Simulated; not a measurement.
The gradient vanishes at this geometry of GeH6.

```xyz
7

Ge     0.0000     0.0000    -0.5738
H      0.0000     0.0000     1.4340
H      0.0000     0.0000    -2.1619
H      1.4829     0.0000    -0.1754
H      0.0000     0.9635     1.0750
H     -1.4829     0.0000    -0.1754
H      0.0000    -0.9635     1.0750
```
Charge 0, spin multiplicity 1.

Task: Is this stationary point a minimum or a saddle point for PBE/def2-TZVP, restricted? Give the evidence from the Hessian.

Result: First-order saddle, 1544i cm⁻¹. Modes (cm⁻¹): 1544i, 468, 542, 752, 880, 909 (the lowest ones). The lowest imaginary mode moves mainly H7, H5, H2, H4, H6. Stepping along it and relaxing lowers the energy by 70.4 kcal/mol: it ends as separated GeH4 + H2 (closest contact H2···H5 3.4 Å), SMILES [GeH4].[H][H], and the point group is then Cs (not proven a minimum (small imaginary modes left: 13i cm⁻¹)). At the end point: Distances between the pieces and their soft modes are only loosely converged.
